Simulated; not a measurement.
The neodymium ion Nd3+, 57 electrons, occupied as [Kr] 4d10 4f3 5s2 5p5.5 5d0.5 (fractional occupations, a model configuration). Method: scalar-relativistic Kohn-Sham, PBEsol, spin-unpolarised, spherical densities, finite nucleus; Fermi nuclear charge, rms radius 4.9123 fm; computed with a radial shooting solver on a logarithmic mesh with Libxc functionals.

Unscreened Slater integrals over Kohn-Sham orbitals (hartree).

integral      value
F0(5d,5d)   0.40304
F2(5d,5d)   0.21407
F4(5d,5d)   0.14315
F0(5d,4f)   0.50340
F2(5d,4f)   0.14401
F4(5d,4f)  0.074081
G1(5d,4f)  0.074763
G3(5d,4f)  0.060027
G5(5d,4f)  0.045665
F0(5d,5p)   0.45711
F2(5d,5p)   0.22678
G1(5d,5p)   0.26708
G3(5d,5p)   0.16637
F0(5d,5s)   0.47397
G2(5d,5s)   0.17263
F0(4f,4f)   0.96172
F2(4f,4f)   0.45149
F4(4f,4f)   0.28206
F6(4f,4f)   0.20256
F0(4f,5p)   0.64873
F2(4f,5p)   0.23842
G2(4f,5p)   0.13248
G4(4f,5p)   0.10150
F0(4f,5s)   0.71773
G3(4f,5s)   0.14896
F0(5p,5p)   0.54992
F2(5p,5p)   0.29808
F0(5p,5s)   0.58421
G1(5p,5s)   0.39332
F0(5s,5s)   0.62813

Derived for the open shells (J is the average intra-shell exchange parameter used in DFT+U). 4f: F4/F2 = 0.625, F6/F2 = 0.449, J = (286 F2 + 195 F4 + 250 F6)/6435 = 0.03648 hartree. 5p: J = F2/5 = 0.05962 hartree. 5d: Racah B = F2/49 - 5 F4/441 = 0.002746 hartree, C = 35 F4/441 = 0.01136 hartree, C/B = 4.14, F4/F2 = 0.669, J = (F2 + F4)/14 = 0.02552 hartree.

Timing: the run behind this took 0.27 s of wall time on one thread (processor not recorded).
